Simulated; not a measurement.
Og, 118 electrons, occupied as [Rn] 5f14 6d9 7s2 7p6 7d1 (a chosen configuration; the ground configuration is not known).

Method: scalar-relativistic Kohn-Sham, BLYP, spin-polarised, spherical densities, finite nucleus; open shells are filled with parallel spins first (spin-orbit coupling, left out, can overturn this in heavy ions); Fermi nuclear charge, rms radius 6.14 fm (estimated from 0.836 A^(1/3) + 0.57 fm); computed with a radial shooting solver on a logarithmic mesh with Libxc functionals.

Energy parts (Ry):
part                        energy
total                 -108315.0963
kinetic                151156.1901
electron-nucleus      -295535.3372
Hartree                 37579.1294
exchange-correlation    -1515.0787

Orbitals (lengths in bohr, moments of r in powers of bohr; r(max) is where P^2 peaks):
| orbital | occ. | eigenvalue (Ry) | r(max) |
|---|---|---|---|
| 1s up | 1 | -16369.37 | 0.004488 |
| 1s down | 1 | -16369.37 | 0.004488 |
| 2s up | 1 | -3427.975 | 0.03068 |
| 2s down | 1 | -3427.970 | 0.03068 |
| 2p up | 3 | -2465.932 | 0.02960 |
| 2p down | 3 | -2465.927 | 0.02960 |
| 3s up | 1 | -932.1956 | 0.08998 |
| 3s down | 1 | -932.1932 | 0.08998 |
| 3p up | 3 | -677.5325 | 0.1006 |
| 3p down | 3 | -677.5301 | 0.1006 |
| 3d up | 5 | -540.2712 | 0.08393 |
| 3d down | 5 | -540.2673 | 0.08393 |
| 4s up | 1 | -275.0612 | 0.2001 |
| 4s down | 1 | -275.0566 | 0.2001 |
| 4p up | 3 | -192.8859 | 0.2291 |
| 4p down | 3 | -192.8820 | 0.2291 |
| 4d up | 5 | -140.8200 | 0.2324 |
| 4d down | 5 | -140.8154 | 0.2324 |
| 4f up | 7 | -94.71832 | 0.1949 |
| 4f down | 7 | -94.71384 | 0.1949 |
| 5s up | 1 | -76.60372 | 0.3962 |
| 5s down | 1 | -76.59390 | 0.3962 |
| 5p up | 3 | -48.84495 | 0.4618 |
| 5p down | 3 | -48.83617 | 0.4618 |
| 5d up | 5 | -29.45972 | 0.5062 |
| 5d down | 5 | -29.45102 | 0.5062 |
| 5f up | 7 | -12.04859 | 0.5453 |
| 5f down | 7 | -12.03604 | 0.5453 |
| 6s up | 1 | -16.96535 | 0.7667 |
| 6s down | 1 | -16.93866 | 0.7664 |
| 6p up | 3 | -8.87045 | 0.9338 |
| 6p down | 3 | -8.82399 | 0.9330 |
| 6d up | 5 | -3.22721 | 1.140 |
| 6d down | 4 | -3.17666 | 1.140 |
| 7s up | 1 | -2.49557 | 1.594 |
| 7s down | 1 | -2.46444 | 1.597 |
| 7p up | 3 | -0.82974 | 2.169 |
| 7p down | 3 | -0.81464 | 2.174 |
| 7d up | 1 | -0.04400 | 4.659 |

The highest occupied level is 7d up at -0.599 eV. Summed over all electrons, <r^2> = 149.7 bohr^2, which gives a Langevin (diamagnetic) susceptibility term of -119 x 10^-6 cm^3/mol. The density falls to 0.001 e/bohr^3 at r = 4.84 bohr. The electron density at the nucleus is 7.187e+07 e/bohr^3 (large components only). Spin moment in Bohr magnetons: 2.

The run behind this took 0.37 s on one thread (processor not recorded).
